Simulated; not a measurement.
Cost and result for the atomization energy of `C#C[SiH2]CC` (13 atoms, 12 bonds).

Cartesian coordinates in Å:
```
C -1.4871 2.1005 -1.3584
C -0.4959 1.4618 -1.1030
Si 0.9818 0.4612 -0.6982
C 0.4618 -1.1388 0.1218
C -0.3240 -0.9369 1.4136
H -2.3591 2.6693 -1.5874
H 1.7282 0.2021 -1.9572
H 1.8399 1.2645 0.2129
H 1.3688 -1.7252 0.3075
H -0.1280 -1.7105 -0.6026
H 0.2640 -0.3925 2.1571
H -1.2367 -0.3633 1.2354
H -0.6137 -1.8922 1.8583
```

The species carries charge 0 and has multiplicity 1. The structure was optimised at the PBE0-D4/def2-TZVP level. It is one conformer, not always the lowest. Program: an electronic-structure code. All runs use 4 threads of an Arm Neoverse V2 on a shared host. Times are those of one run each, without the atoms' runs, and a repeat can differ threefold. Electronic energies, without spin–orbit coupling; frozen cores. CCSD(T)/CBS adds CCSD(T) − MP2 in def2-TZVPP to the MP2 limit, and its time is that of the two runs behind it. T1 = 0.011. B3LYP takes the VWN-RPA correlation (the form of Gaussian; ORCA's B3LYP/G).

CCSD(T)/CBS is a level of theory with its own doubt, some kJ/mol a heavy atom from the limit and from the frozen cores, so smaller differences don't rank the functionals.

```csv
level,functions,wall time
PBE-D4/def2-TZVPP (with forces),278,2.7 s
PBE0-D4/def2-TZVPP,278,3.1 s
r2SCAN-D4/def2-TZVPP (with forces),278,5.5 s
B3LYP-D4/def2-TZVPP (with forces),278,5.5 s
B2PLYP/def2-TZVPP,278,6.5 s
ωB97X-V/def2-TZVPP,278,8.5 s
ωB97M-V/def2-TZVPP (with forces),278,13 s
MP2/def2-QZVPP,538,30 s
CCSD(T)/def2-TZVPP,278,3.2 min
CCSD(T)/CBS(def2),–,3.7 min
```

**Question.** What atomization energy does each give, and how far from CCSD(T)/CBS? (An estimate is asked.)

**Answer.** The calculation gave: 
| level | atomization (kJ/mol) | difference from CCSD(T)/CBS | per bond |
| --- | --- | --- | --- |
| PBE-D4/def2-TZVPP (with forces) | 5183.8 | 79.2 | 6.6 |
| PBE0-D4/def2-TZVPP | 5119.5 | 14.9 | 1.2 |
| r2SCAN-D4/def2-TZVPP (with forces) | 5111.1 | 6.5 | 0.5 |
| B3LYP-D4/def2-TZVPP (with forces) | 5107.8 | 3.2 | 0.3 |
| B2PLYP/def2-TZVPP | 5062.9 | -41.7 | -3.5 |
| ωB97X-V/def2-TZVPP | 5107.2 | 2.6 | 0.2 |
| ωB97M-V/def2-TZVPP (with forces) | 5116.0 | 11.4 | 0.9 |
| MP2/def2-QZVPP | 5121.6 | 17.0 | 1.4 |
| CCSD(T)/def2-TZVPP | 4988.4 | -116.2 | -9.7 |
| CCSD(T)/CBS(def2) | 5104.6 | 0.0 | 0.0 |

The D4 term adds +40.8 kJ/mol with B3LYP and +21.7 kJ/mol with PBE0; it sums over pairs of atoms, weighted by their polarisabilities, and B3LYP, whose exchange is more repulsive, gets the larger term. From PBE to PBE0 (25 % exact exchange), in def2-TZVPP and without D4, the atomization energy moves by −60.4 kJ/mol: exact exchange takes away binding that semilocal exchange gives to molecules. In def2-TZVPP, CCSD(T) changes the Hartree–Fock value by +1137.9 kJ/mol (the triples alone add +68.7 kJ/mol) and MP2 changes it by +1202.6 kJ/mol; breaking electron pairs costs correlation energy, which Hartree–Fock lacks.
